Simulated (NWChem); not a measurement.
```csv
,SMILES,formula,geometry optimised at
A,[Si](S)(Cl)(Cl)S,SiH2S2Cl2,B3LYP/6-31G* (spherical d)
B,[C-](#[N+]C)->[Au][CH3],C3H6AuN,PBE0/def2-SVP
C,[K][I],KI,PBE0/def2-SVP
D,[BH2][GeH3],BGeH5,PBE0/def2-SVP
```

Rank by vertical ionisation energy (ΔSCF), lowest first, as NWChem gives it at B3LYP/def2-SVP; def2 core potentials past Kr. Flexible species stand in one conformer each, which need not be the lowest.

C (7.70 eV), B (8.46 eV), A (9.67 eV), D (11.41 eV)
